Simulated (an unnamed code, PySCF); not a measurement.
CH3ISSe, singlet, at a GFN2-xTB geometry (all electrons, no relativity). Base run: CASSCF(2,3)/STO-3G in PySCF.

Here is a job for PySCF.
```python
from pyscf import gto, scf, mcscf
import numpy

mol = gto.M(
    atom='''
Se   -0.099323   -0.628824    1.021334
I     0.684879    1.312461   -0.376300
S    -0.674343   -2.125450   -0.400490
C    -2.353408   -1.602947   -0.894659
H    -3.001768   -1.552767   -0.025221
H    -2.708741   -2.361895   -1.583540
H    -2.301178   -0.640880   -1.396912
''',
    basis='sto-3g',
    charge=0,
    spin=0,
    verbose=4,
)

mf = scf.RHF(mol)
mf.kernel()
mc = mcscf.CASSCF(mf, 3, 2)
mc.fix_spin_(ss=0.0)
mc.kernel()
occ = numpy.linalg.eigvalsh(mc.fcisolver.make_rdm1(mc.ci, mc.ncas, mc.nelecas))[::-1]
ss = mc.fcisolver.spin_square(mc.ci, mc.ncas, mc.nelecas)[0]
print('natural occupations', occ.round(4), ' <S^2>', round(ss, 4))
```

Programs used: unnamed code, PySCF; a row that names a program was run with it.

The base run was repeated with changes; each row names its change, and settings that it needs were set with it.

```
change                                                ΔE vs base (kcal/mol)                      natural occupations  <S^2> of the state
----------------------------------------------------  ---------------------  ---------------------------------------  ------------------
base                                                                  0.000                           1.96 0.04 0.00                0.00
code = unnamed; correction = SC-NEVPT2, all electrons                 -53.86                                        -                   -
active space = 10 electrons, 8 orbitals                              -28.49  2.00 1.99 1.97 1.96 1.95 0.05 0.04 0.04                0.00
state_average = 2 states                                               9.04                                        -                   -
orbitals = fixed (CASCI); correction = SC-NEVPT2                     -49.74                           1.99 0.01 0.00                0.00
orbitals = fixed (CASCI)                                               8.72                           1.99 0.01 0.00                0.00
active space = 8 electrons, 7 orbitals                               -26.17       1.99 1.97 1.96 1.95 0.05 0.04 0.03                0.00
active space = 6 electrons, 4 orbitals                                -1.08                      2.00 2.00 1.96 0.05                0.00
conv_tol = 1e-5                                                       0.004                           1.96 0.04 0.00                0.00
active space = 6 electrons, 7 orbitals                               -23.08       1.97 1.96 1.95 0.05 0.04 0.03 0.00                0.00
fix_spin_ = off                                                       0.000                           1.96 0.04 0.00                0.00
```

Active orbitals are taken around the Fermi level unless the row says otherwise; CASSCF can end in different local minima, and two programs can end on different orbitals. State-averaged rows give the lowest state.
